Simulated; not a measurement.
The structure below was handed to an optimiser as a first guess. Ti(OH)4 (intended: bonds 4 H–O, 4 O–Ti), torsions set: O2-Ti1-O4-H5 = 180 deg, O2-Ti1-O6-H7 = 90 deg.

```xyz
9

Ti     0.1052    -0.0165    -0.0836
O      1.4477    -0.3003    -1.1260
H      2.3781    -0.1046    -1.2491
O      0.5892     0.1247     1.5683
H      0.0561     0.2820     2.3533
O     -0.6424     1.4973    -0.5102
H     -1.3520     1.5839    -1.1548
O     -1.0903    -1.2702    -0.2483
H     -1.4914    -1.7962     0.4506
```
Charge 0, spin multiplicity 3.

Calculation: PBE0/def2-TZVP, unrestricted.

After 28 energy evaluations the energy has fallen by 65.3 kcal/mol and the intended bonds are there. The end point (C1): minimum. The set torsions now read 137, 37°.

Final geometry:
Bond lengths (Å): Ti1–O2 1.807, Ti1–O4 1.799, Ti1–O6 2.017, Ti1–O8 2.020, O2–H3 0.953, O4–H5 0.952, O6–H7 0.964, O8–H9 0.964; angles (°): O2–Ti1–O4 124.0, O2–Ti1–O6 111.5, O2–Ti1–O8 114.1, O4–Ti1–O6 115.2, O4–Ti1–O8 113.2, O6–Ti1–O8 63.8, Ti1–O2–H3 154.9, Ti1–O4–H5 166.1, Ti1–O6–H7 116.3, Ti1–O8–H9 116.9.

At the end point <S²> = 2.01. The multiplicity was held at 3; other spin states were not computed. This triplet is an excited state: Ti(OH)4 is a d0 Ti(IV) compound with a closed-shell singlet ground state, and the two long Ti–O bonds and narrow O6–Ti1–O8 angle belong to the triplet. Bonds are judged by distance (1.2 times the sum of covalent radii, 1.32 for bridging hydrogen, 1.5 where pieces are held stiffly; atoms across a flat four-ring of two O, N, S or halogen bridges, and doubly bridged s-block atoms, are not joined).

The first relaxation and Hessian took about 23 core-minutes (a rough figure).
